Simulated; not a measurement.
Reactions of CH6BFSi, SMILES `FBC[SiH3]`.

Program: an electronic-structure code. Geometries: PBE0-D4/def2-TZVP. ΔE: electronic, gas phase. CBS: MP2 limit from def2 TZ/QZ plus the TZ coupled-cluster correction, frozen cores. This one scheme is used for every species. DFT in def2-TZVPP. B3LYP here is the variant with VWN-RPA as its local correlation; programs differ in this. def2 core potentials past Kr. For Sn outer-core shells are correlated without core-valence functions, which leaves a few kJ/mol of doubt a bond. Each species was taken in one conformer, which may not be the lowest.

```json
{"reaction": "`FBC[SiH3]` + `BCS` → `BCSC[SiH3]` + `BF`", "HF/CBS(def2) (eV)": "0.78", "B3LYP-D4 (eV)": "0.72", "ωB97M-V (eV)": "0.77"}
{"reaction": "`FBC[SiH3]` + `NCF` → `FCNC[SiH3]` + `BF`", "HF/CBS(def2) (eV)": "1.08", "B3LYP-D4 (eV)": "1.11", "ωB97M-V (eV)": "1.15"}
{"reaction": "`FBC[SiH3]` + `C[SiH](S)CS` → `[SiH3]CBS` + `C[SiH](F)CS`", "HF/CBS(def2) (eV)": "-0.26", "B3LYP-D4 (eV)": "-0.28", "ωB97M-V (eV)": "-0.27"}
{"reaction": "`FBC[SiH3]` + `N=C(O)[SiH3]` → `N=C([SiH3])O[SiH3]` + `CBF`", "HF/CBS(def2) (eV)": "-0.91", "B3LYP-D4 (eV)": "-0.81", "ωB97M-V (eV)": "-0.76"}
{"reaction": "`FBC[SiH3]` + `NBOC[SiH2]F` → `F[SiH2]BC[SiH3]` + `NBOCF`", "HF/CBS(def2) (eV)": "2.10", "B3LYP-D4 (eV)": "2.03", "ωB97M-V (eV)": "2.09"}
{"reaction": "`FBC[SiH3]` + `OBOCF` → `OBOBF` + `FCC[SiH3]`", "HF/CBS(def2) (eV)": "-1.29", "B3LYP-D4 (eV)": "-1.23", "ωB97M-V (eV)": "-1.20"}
{"reaction": "`FBC[SiH3]` + `N[CH2][SnH3]` → `FBN[CH2][SnH3]` + `C[SiH3]`", "HF/CBS(def2) (eV)": "-1.28", "B3LYP-D4 (eV)": "-1.33", "ωB97M-V (eV)": "-1.26"}
{"reaction": "`FBC[SiH3]` + `N[SiH](F)C[SiH3]` → `F[SiH]([SiH3])C[SiH3]` + `NCBF`", "HF/CBS(def2) (eV)": "1.93", "B3LYP-D4 (eV)": "1.79", "ωB97M-V (eV)": "1.91"}
{"reaction": "`FBC[SiH3]` + `O[SiH2][AlH2]` → `[AlH2][SiH2]O[SiH3]` + `CBF`", "HF/CBS(def2) (eV)": "-1.25", "B3LYP-D4 (eV)": "-1.04", "ωB97M-V (eV)": "-0.97"}
{"reaction": "`FBC[SiH3]` + `N[SiH3]` → `FBN[SiH3]` + `C[SiH3]`", "HF/CBS(def2) (eV)": "-1.24", "B3LYP-D4 (eV)": "-1.20", "ωB97M-V (eV)": "-1.17"}
```

(1) Give the CCSD(T)/CBS values in the same order. (Estimate.)

Largest T1 diagnostic: 0.014, for `N=C(O)[SiH3]`.

Results:

(1) The calculation gave: 0.72, 1.13, -0.29, -0.78, 2.10, -1.24, -1.26, 1.87, -0.99, -1.16 eV.

Wall times of runs on species here (4 to 14 atoms): PBE0-D4/def2-TZVPP single point (28 runs), 0.3 to 6.5 s each on 2 to 4 threads, plus one NVIDIA H100 GPU for 2 of the runs; B97M-V/def2-TZVPP single point (18 runs), 1.1 to 17 s each on 2 to 4 threads; PBE0-D4/def2-TZVP relaxation (28 runs), 1.9 to 98 s each on 2 to 4 threads, plus one NVIDIA H100 GPU for 2 of the runs; PBE0-D4/def2-TZVP vibrational analysis (18 runs), 2.1 s to 6.8 min each on 2 to 4 threads. They ran on various AMD EPYC, Arm Neoverse and Intel Xeon processors (where recorded). Some hosts and some GPUs were shared, and the program was a development build.
